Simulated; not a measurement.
Reactions of C3H9NO, SMILES `COC(C)N`.

Computed with an electronic-structure code on PBE0-D4/def2-TZVP structures; ΔE is electronic, products minus reactants. CCSD(T)/CBS adds triple-zeta CCSD(T) − MP2 to the extrapolated MP2 energy (def2 sets, frozen cores). This one scheme is used for every species. DFT in def2-TZVPP. Triplets are unrestricted, without spin–orbit coupling. Elements past krypton have def2 core potentials. For Ge, Hf, Se outer-core shells are correlated without core-valence functions, which leaves a few kJ/mol of doubt a bond. Scalar relativity is left out up to krypton. Each species was taken in one conformer, which may not be the lowest.

| reaction | ωB97X-V (eV) | PBE-D4 (eV) | MP2/CBS(def2) (eV) | B2PLYP (eV) | CCSD(T)/CBS(def2) (eV) |
| --- | --- | --- | --- | --- | --- |
| `COC(C)N` + H₂O → `COC(N)O` + CH₄ | -0.07 | -0.04 | 0.09 | -0.06 | 0.04 |
| `COC(C)N` → `CC(N)CO` | -0.22 | -0.23 | -0.32 | -0.21 | -0.28 |
| `COC(C)N` + `O[SiH2][SiH2]F` → `CO[SiH2][SiH2]F` + `CC(N)O` | 0.10 | 0.09 | 0.13 | 0.11 | 0.11 |
| `COC(C)N` + `[Cl][Hf]([Cl])([Cl])[SeH]` → `C[Se][Hf]([Cl])([Cl])[Cl]` + `COCN` | 0.25 | 0.18 | 0.17 | 0.21 | 0.22 |
| `COC(C)N` → `CNC(C)O` | -0.08 | -0.08 | -0.13 | -0.07 | -0.11 |
| `COC(C)N` → `[CH2]` (triplet) + `CC(N)O` | 4.22 | 4.15 | 4.14 | 3.99 | 4.05 |
| `COC(C)N` → `CC(O)CN` | -0.29 | -0.30 | -0.39 | -0.29 | -0.35 |
| `COC(C)N` → `CCNCO` | 0.04 | 0.02 | 0.00 | 0.03 | 0.02 |
| `COC(C)N` → `CC(C)(N)O` | -0.40 | -0.38 | -0.52 | -0.38 | -0.48 |
| `COC(C)N` + `[F][GeH]` → `[CH3][Ge][F]` + `COCN` | -0.33 | -0.38 | -0.41 | -0.38 | -0.37 |

Largest T1 diagnostic: 0.014, for `[F][GeH]`.

Wall times of runs on species here (3 to 14 atoms): PBE-D4/def2-TZVPP single point (18 runs), 0.25 to 33 s each; PBE0-D4/def2-TZVP vibrational analysis (13 runs), 0.8 s to 3.7 min each. They ran on 2 to 4 threads of various AMD EPYC, Arm Neoverse and Intel Xeon processors (where recorded). Some hosts were shared, so the times are rough. The program was a development build.
